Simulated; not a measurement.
Results of a calculation; reference values are marked as such.
Ionisation of Lr3+, [Rn] 5f14, to Lr4+, [Rn] 5f13, under several functionals. Dirac Kohn-Sham, spin-unpolarised, spherical densities, point nucleus; open shells are shared between the two j in proportion to 2j + 1; a radial shooting solver on a logarithmic mesh with Libxc functionals.

functional,E(Lr3+) (hartree),Exc (hartree),IE (eV),-e(HOMO) (eV),<r> HOMO (bohr),IE error (eV)
SOGGA,-37774.3807,-585.1324,45.665,35.904,1.001,+2.065
XLYP,-37787.2207,-598.0609,45.540,35.804,1.003,+1.940
exchange-only PBE,-37777.4304,-588.1961,44.289,34.584,1.004,+0.689
B86b exchange with PBE correlation,-37786.1798,-597.0342,45.757,35.998,1.001,+2.157
exchange-only B88,-37779.8977,-590.6919,44.289,34.577,1.004,+0.689
revPBE,-37784.7401,-595.5861,45.672,35.909,1.001,+2.072
RPBE,-37785.0124,-595.8606,45.674,35.912,1.001,+2.074
PBE,-37783.9789,-594.8132,45.739,35.980,1.001,+2.139

NIST Atomic Spectra Database: 43.6 eV (semi-empirical). Closest: exchange-only PBE. The Delta-SCF values span 1.47 eV, the total energies 12.84 hartree. The highest occupied level is 5f7/2. Spin polarisation and multiplet splitting are left out, so open shells lie too high by an amount that depends on their filling. Sharing an open shell by 2j + 1 raises it above the true ground level by a part of the spin-orbit splitting, which enters the differences from NIST.

Beside tabulated values, note that spin-unpolarised runs miss the spin-polarisation part of the exchange energy of open shells.

Run times: 16 timed runs behind this needed 0.23 to 0.25 s of wall time each (median 0.24 s), on one thread (processor not recorded).
